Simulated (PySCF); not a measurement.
Isomers of C5H10O2, from PySCF 2.14.0, PBE0-D3(BJ)/def2-SVP geometry optimisation, gas phase. One conformer each, no zero-point energy, no frequencies.

Problem. Which is lowest in electronic energy at this level?
A. `[CH3:1][CH:2]([CH3:3])[CH2:4][O:5][CH:6]=[O:7]` with C1–C2–C4–O5 -58°, C2–C4–O5–C6 -85°, C4–O5–C6–O7 0° (isobutyl formate): A = 4675, B = 1605, C = 1424 MHz, dipole 1.76 D
B. `[OH:1][CH2:2][C@@H:3]1[CH2:4][CH2:5][CH2:6][O:7]1` with H–O1–C2–C3 -47°, O1–C2–C3–C4 172°, C2–C3–C4–C5 -139°, C3–C4–C5–C6 34°, C4–C5–C6–O7 -37°, C5–C6–O7–C3 26°: A = 5733, B = 1907, C = 1570 MHz, dipole 2.98 D
C. `[CH3:1][CH2:2][CH2:3][O:4][C:5]([CH3:6])=[O:7]` with C1–C2–C3–O4 176°, C2–C3–O4–C5 84°, C3–O4–C5–C6 179° (propyl acetate): A = 6926, B = 1304, C = 1208 MHz, dipole 1.70 D
D. `[CH3:1][CH2:2][CH2:3][C:4](=[O:5])[O:6][CH3:7]` with C1–C2–C3–C4 -69°, C2–C3–C4–O5 -14°, C3–C4–O6–C7 178°: A = 6237, B = 1425, C = 1324 MHz, dipole 1.60 D
E. `[CH3:1][O:2][C:3](=[O:4])[CH:5]([CH3:6])[CH3:7]` with C1–O2–C3–O4 -1°, O2–C3–C5–C6 171°: A = 4711, B = 1850, C = 1467 MHz, dipole 1.73 D
F. `[CH3:1][C:2]([CH3:3])([CH3:4])[C:5](=[O:6])[OH:7]` with C2–C5–O7–H 180°: A = 3336, B = 2389, C = 2004 MHz, dipole 1.60 D

Solution. F. That is `CC(C)(C)C(=O)O`, 9.0 kcal/mol below the next.

```csv
SMILES,mapped SMILES,E (Eh),relative (kcal/mol),relative (kJ/mol),dipole (D)
CC(C)(C)C(=O)O,[CH3:1][C:2]([CH3:3])([CH3:4])[C:5](=[O:6])[OH:7],-346.39288,0.0,0.0,1.60
CCCOC(C)=O,[CH3:1][CH2:2][CH2:3][O:4][C:5]([CH3:6])=[O:7],-346.37856,9.0,37.6,1.70
COC(=O)C(C)C,[CH3:1][O:2][C:3](=[O:4])[CH:5]([CH3:6])[CH3:7],-346.37581,10.7,44.8,1.73
CCCC(=O)OC,[CH3:1][CH2:2][CH2:3][C:4](=[O:5])[O:6][CH3:7],-346.37547,10.9,45.7,1.60
CC(C)COC=O,[CH3:1][CH:2]([CH3:3])[CH2:4][O:5][CH:6]=[O:7],-346.36941,14.7,61.6,1.76
OC[C@@H]1CCCO1,[OH:1][CH2:2][C@@H:3]1[CH2:4][CH2:5][CH2:6][O:7]1,-346.34768,28.4,118.7,2.98
```

As drawn, the lowest has a C=O bond, a C(=O)–O unit and a quaternary carbon, which the highest lacks.

Run times: 6 timed runs behind this (PBE0-D3(BJ)/def2-SVP geometry optimisation; inputs of 17 atoms) needed 32 s to 2.4 min of wall time each (median 89 s), on one thread of Intel Xeon Platinum 8488C (where recorded). Some hosts were shared with other jobs.
